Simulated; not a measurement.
All-electron atom: Pu75+ in [Ar] 3d1.

Calculated with a radial shooting solver on a logarithmic mesh with Libxc functionals: non-relativistic Kohn-Sham, LDA (Slater exchange, Perdew-Wang correlation), spin-unpolarised, spherical densities, point nucleus; relativity is left out, which matters for an element this heavy.

Energy parts (eV):
total: -552451.92
kinetic: 552395.92
electron-nucleus: -1151691.48
Hartree: 52416.66
exchange-correlation: -5573.03

Orbitals (lengths in bohr, moments of r in powers of bohr; <r^-3> diverges for s and p1/2):
orbital  occ.  eigenvalue (eV)  <r^-3>
1s          2        -111269.4       -
2s          2        -24367.50       -
2p          6        -23853.93   30540
3s          2        -9918.816       -
3p          6        -9710.448    8023
3d          1        -9376.627    1482
4s          0        -5335.646       -
4p          0        -5242.065    3153

The highest occupied level is 3d at -9376.6 eV. Summed over all electrons, <r^2> = 0.2591 bohr^2, which gives a Langevin (diamagnetic) susceptibility term of -0.205 x 10^-6 cm^3/mol. For comparison, the ionisation energy in NIST's Atomic Spectra Database is 9700 eV (theoretical). In exact Kohn-Sham theory the highest level is minus the ionisation energy; the functional's error, spin-orbit coupling or QED terms that a run lacks, the filling of open shells and the uncertainty of a tabulated value can all part the two.

Beside tabulated values, note that spin-unpolarised runs miss the spin-polarisation part of the exchange energy of open shells.

Timing: the calculation behind this took 0.06 s of wall time on one thread (processor not recorded).
